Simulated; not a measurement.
`C[SiH2][SiH](F)F` + `BN` → `BN[SiH](F)F` + `C[SiH3]` at 298.15 K and 1 bar (cleavage of the Si–Si bond).

Program: an electronic-structure code. Geometries: PBE0-D4/def2-TZVP. ΔE: electronic, gas phase. CCSD(T)/CBS is the MP2 limit (def2-TZVPP, def2-QZVPP) plus CCSD(T) − MP2 in def2-TZVPP, frozen cores. This one scheme is used for every species. One conformer a species, not always the lowest.

| species | CCSD(T)/CBS energy (Eh) | H − E (kJ/mol) | S (J/(mol·K)) |
| --- | --- | --- | --- |
| `C[SiH2][SiH](F)F` | -819.54558 | 204.0 | 371.8 |
| `BN` | -81.93499 | 137.2 | 228.1 |
| `BN[SiH](F)F` | -570.77155 | 160.7 | 335.9 |
| `C[SiH3]` | -330.73916 | 173.3 | 255.5 |

H − E and S are ideal-gas, rigid-rotor, harmonic terms from PBE0-D4/def2-TZVP, for one conformer and one mirror image of each species. 1 Eh = 2625.50 kJ/mol, R = 8.31446 J/(mol·K).

Question: By hand: ΔE, ΔH, ΔS and ΔG.

Answer: ΔE = (-570.77155) + (-330.73916) − (-819.54558) − (-81.93499) = -0.03014 Eh = -79.1 kJ/mol. Δ(H − E) = 160.7 + 173.3 − 204.0 − 137.2 = -7.2, so ΔH = -86.3 kJ/mol. ΔS = 335.9 + 255.5 − 371.8 − 228.1 = -8.5 J/(mol·K). ΔG = -86.3 − 298.15 × (-8.5)/1000 = -83.8 kJ/mol.

Question: By hand: the equilibrium constant, and the temperature at which ΔG would vanish if ΔH and ΔS stayed fixed.

Answer: log₁₀ K = −ΔG/(RT ln 10) = 14.7. ΔG = 0 at ΔH/ΔS = 10153 K, far beyond where these terms or the molecules hold.

The number of gas molecules stays the same, so ΔS is small and ΔH decides. A doubt of 5 kJ/mol in ΔE shifts log₁₀ K by 0.9 here. Other conformers and mirror images would add mixing entropy, several J/(mol·K) or more a flexible species. Modes under 60 cm⁻¹, often nearly free rotors, make the harmonic entropy too high. These are equilibria of isolated gas molecules and say nothing of rates. Largest T1 diagnostic: 0.012 (customary marks: 0.02 for closed shells, 0.045 for open ones).

Wall-clock times of runs on species here (6 to 11 atoms): PBE0-D4/def2-TZVPP single point (4 runs), 0.65 to 2.9 s each on 2 to 4 threads; MP2/def2-QZVPP single point (2 runs), 8.5 to 25 s each on 2 to 4 threads; CCSD(T)/def2-QZVPP single point, 18 s on 2 threads; PBE0-D4/def2-TZVP vibrational analysis (4 runs), 9 s to 2.2 min each on 2 to 4 threads. They ran on various AMD EPYC, Arm Neoverse and Intel Xeon processors (where recorded). Some hosts were shared with other jobs. The program was a development build.
